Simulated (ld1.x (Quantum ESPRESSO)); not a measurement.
## Scattering properties, TM potential for Np

- Element: neptunium
- Generator: ld1.x (Quantum ESPRESSO) 7.5
- Type: norm-conserving Troullier–Martins (Kleinman–Bylander form)
- Functional: PBE
- Relativity: scalar-relativistic
- Frozen core: [Xe] 4f14 5d10
- Valence charge: 15
- Reference configuration: 5f4 6s2 6p6 6d1 7s2 7p0
- Partial waves: 6p (bound): rc 2.50 bohr; 6d (bound): rc 3.35 bohr; 5f (bound): rc 1.55 bohr; 6s (bound): rc 1.75 bohr
- Local potential: the s channel
- Core correction: a·sin(br)/r model core inside 1.50 bohr

Occupied shells without a wave of their own: 7s. They enter only through the test configuration that unscreens the potential, and ld1.x also counts them in the model core charge.

The phase is arctan(r·u′/u) with u = r·R(r), unwrapped; energies in Ry, scanned from -6 to 5 Ry. A pole is an energy at which the radial function vanishes at the test radius. The pseudo phase is shifted by a multiple of π to meet the all-electron one at the reference energy, and phase errors are pseudo minus all-electron; the curves can meet again beyond the range given. Levels narrower than the energy grid can be missing from the lists of poles. n/a: not evaluated, since a narrow level or a reset projector energy made the automatic matching unsafe.

For each channel, where are the poles, and over which energies does the pseudopotential scatter like the atom?

```tsv
channel	radius (bohr)	reference energy (Ry)	poles, all-electron	poles, pseudo	unbroken range about the reference energy with phases within 0.05 rad	phase error 1 Ry above the reference energy (rad)
s	3.66	-3.67	0.88	0.76	n/a	n/a
p	3.66	-1.76	-1.71, 2.07	-1.71, 1.90	below 0.1	-0.002
d	3.66	-0.17	0.28, 3.97	0.28, 3.66	below 1.4	-0.006
f	3.66	-0.31	-0.28, 2.49	-0.28, 2.50	below 4.0	+0.002
```

ld1.x takes every shell without a wave as core, so the model core holds the 7s electrons as well and exchange and correlation see them twice. This cancels in the reference configuration, but the file is broken for other ones, and its errors say nothing about a proper core correction.

Phases in the f channel:

| E (Ry) | all-electron | pseudo |
| --- | --- | --- |
| -6.00 | 1.462 | 1.462 |
| -5.74 | 1.460 | 1.460 |
| -5.48 | 1.458 | 1.458 |
| -5.22 | 1.455 | 1.455 |
| -4.96 | 1.452 | 1.452 |
| -4.70 | 1.449 | 1.449 |
| -4.44 | 1.446 | 1.446 |
| -4.18 | 1.443 | 1.443 |
| -3.92 | 1.439 | 1.439 |
| -3.66 | 1.435 | 1.435 |
| -3.40 | 1.430 | 1.430 |
| -3.14 | 1.425 | 1.425 |
| -2.88 | 1.419 | 1.419 |
| -2.62 | 1.413 | 1.413 |
| -2.36 | 1.405 | 1.405 |
| -2.10 | 1.397 | 1.397 |
| -1.84 | 1.387 | 1.387 |
| -1.58 | 1.375 | 1.375 |
| -1.32 | 1.359 | 1.359 |
| -1.06 | 1.339 | 1.339 |
| -0.80 | 1.310 | 1.310 |
| -0.54 | 1.244 | 1.244 |
| -0.28 | -1.578 | -1.577 |
| -0.02 | -1.847 | -1.847 |
| 0.24 | -1.938 | -1.938 |
| 0.50 | -2.067 | -2.067 |
| 0.76 | -2.337 | -2.335 |
| 1.02 | -3.051 | -3.043 |
| 1.28 | -3.981 | -3.974 |
| 1.54 | -4.368 | -4.364 |
| 1.80 | -4.532 | -4.529 |
| 2.06 | -4.621 | -4.619 |
| 2.32 | -4.681 | -4.679 |
| 2.58 | -4.728 | -4.725 |
| 2.84 | -4.770 | -4.766 |
| 3.10 | -4.813 | -4.807 |
| 3.36 | -4.864 | -4.855 |
| 3.62 | -4.935 | -4.920 |
| 3.88 | -5.060 | -5.026 |
| 4.14 | -5.366 | -5.258 |
| 4.40 | -6.379 | -6.006 |
| 4.66 | -7.282 | -7.117 |
| 4.92 | -7.548 | -7.487 |

Time and hardware: the run behind this took 2.5 s (wall time) on one thread (processor not recorded).
